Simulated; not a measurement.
# 1,2-elimination

Start structure (GeNH5S, closed shell), relaxed at PBE0-D4/def2-TZVP:

```
8
angstrom
Ge 0.1968 0.0062 0.6484
S 2.1190 0.1313 -0.4501
N -1.1457 0.0865 -0.5987
H -1.2018 0.9628 -1.0988
H 0.0167 -1.3342 1.3785
H 0.2728 1.1757 1.6523
H 1.8039 -0.8720 -1.2857
H -2.0616 -0.1561 -0.2460
```

The step: GeNH₅S ([NH2][GeH2][SH]) → GeNH₃ ([NH][GeH2]) + H₂S; bonds formed: S2–H4; bonds broken: Ge1–S2, N3–H4. Program: an electronic-structure code. Basis: def2-TZVPP and def2-QZVPP. Cores are frozen in the correlated methods. Filled d shells of the heavier atoms are correlated. The def2 sets are not built for correlating such inner shells, so the correlated values are less sure here. Extrapolation: Hartree–Fock as exp(−7.88 √X), correlation as X^−2.97. Energies below are by CCSD(T) at an estimated basis limit (MP2 extrapolated from triple and quadruple zeta, plus CCSD(T) − MP2 in triple zeta).

What are the electronic barrier and the energy of the step, from the start structure to the end structure? (To be estimated.)

By the calculation: Barrier 67.50 kcal/mol; step energy 60.22 kcal/mol (uphill); reverse barrier, their difference, 7.28 kcal/mol. Barrier and step energy count from the start structure, the reverse barrier from the end structure.

The saddle point: One imaginary mode of 576i cm⁻¹.
```json
{"pair": "S2–H4", "start (Å)": "3.48", "saddle (Å)": "1.45", "end (Å)": "1.34"}
{"pair": "Ge1–S2", "start (Å)": "2.22", "saddle (Å)": "2.66", "end (Å)": "2.99"}
{"pair": "N3–H4", "start (Å)": "1.01", "saddle (Å)": "1.76", "end (Å)": "3.14"}
```

Zero-point energy (harmonic, PBE0-D4): ZPE is 32.08 kcal/mol at the start and 27.95 kcal/mol at the saddle, so the barrier goes from 67.50 to 63.37 kcal/mol.

First-order rate constant out of the start structure at 298 K by transition-state theory, with harmonic vibrational free energies alone and no tunnelling: ΔA‡ = 63.68 kcal/mol, so k = (kB T/h) exp(−ΔA‡/kB T) ≈ 10^-34 s⁻¹ (an order of magnitude at best: rotation, the number of equivalent paths and anharmonicity are left out).

The T1 diagnostic stays at or below 0.018.

Labels in which every atom is bracketed show which atoms are joined, not bond orders.

For scale, one of the runs: CCSD(T)/def2-TZVPP, 191 basis functions (an equivalent command: `dft run in.yaml --threads 4`). The run took 48 s on 4 CPU threads (shared host), with 2 GiB of host memory at its peak.
